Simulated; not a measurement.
Species: As3+. Configuration: [Ar] 3d10 4s2 (the NIST ground configuration).

All-electron calculation, scalar-relativistic Kohn-Sham, PBE, spin-polarised, spherical densities, finite nucleus; Fermi nuclear charge, rms radius 4.0968 fm. Program: a radial shooting solver on a logarithmic mesh with Libxc functionals.

Energy parts (hartree):
| part | energy |
|---|---|
| total | -2258.77876 |
| kinetic | 2302.34672 |
| electron-nucleus | -5406.83094 |
| Hartree | 928.42380 |
| exchange-correlation | -82.71835 |

Orbitals (lengths in bohr, moments of r in powers of bohr):
orbital,occ.,eigenvalue (hartree),<r^4>
1s,2,-431.9703,0.00001999
2s,2,-55.90961,0.004069
2p,6,-49.18355,0.002972
3s,2,-8.25825,0.2723
3p,6,-6.17687,0.3427
3d,10,-2.75314,0.7303
4s,2,-1.63280,17.98
4p,0,-1.20806,33.19

The highest occupied level is 4s at -44.431 eV. The density falls to 0.001 e/bohr^3 at r = 3.15 bohr. For comparison, the ionisation energy in NIST's Atomic Spectra Database is 50.2 eV (measured). In exact Kohn-Sham theory the highest level is minus the ionisation energy, but local and semilocal functionals leave it too shallow, through self-interaction and a potential that decays too fast; potentials with the right tail come closer. Summed over all electrons, <r^2> = 16.39 bohr^2, which gives a Langevin (diamagnetic) susceptibility term of -13 x 10^-6 cm^3/mol.

The run behind this took 0.17 s of wall time on one thread (processor not recorded).
